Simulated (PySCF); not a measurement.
Al₂Cl₂F₄, neutral, multiplicity 1.

```xyz
8

Al     0.0000     0.0000     1.5809
Al     0.0000     0.0000    -1.5809
Cl     0.0000     1.6370     0.0000
F     -1.4488     0.0000     2.3729
F      1.4488     0.0000     2.3729
Cl     0.0000    -1.6370     0.0000
F     -1.4488     0.0000    -2.3729
F      1.4488     0.0000    -2.3729
```

Geometry: B3LYP-D3(BJ)/def2-SVP. The isomer is the one that the SMILES or the coordinates give; other isomers of the formula were not compared.

Level of theory: PySCF with KT2/pcSseg-1. Non-relativistic, no solvent.

### Question
Give the absolute GIAO shielding of each atom: isotropic value and principal components (ppm). (Estimate from the structure and the level; the computed values follow.)

### Answer

| atom | σ(iso) | σ11 | σ22 | σ33 | span |
|---|---|---|---|---|---|
| Al1 | 507.8 | 448.2 | 485.2 | 590.1 | 141.9 |
| Al2 | 507.8 | 448.2 | 485.2 | 590.1 | 141.9 |
| Cl3 | 867.9 | 756.1 | 883.5 | 964.1 | 208.0 |
| F4 | 330.3 | 284.9 | 288.9 | 416.9 | 132.0 |
| F5 | 330.3 | 284.9 | 288.9 | 416.9 | 132.0 |
| Cl6 | 867.9 | 756.1 | 883.5 | 964.1 | 208.0 |
| F7 | 330.3 | 284.9 | 288.9 | 416.9 | 132.0 |
| F8 | 330.3 | 284.9 | 288.9 | 416.9 | 132.0 |
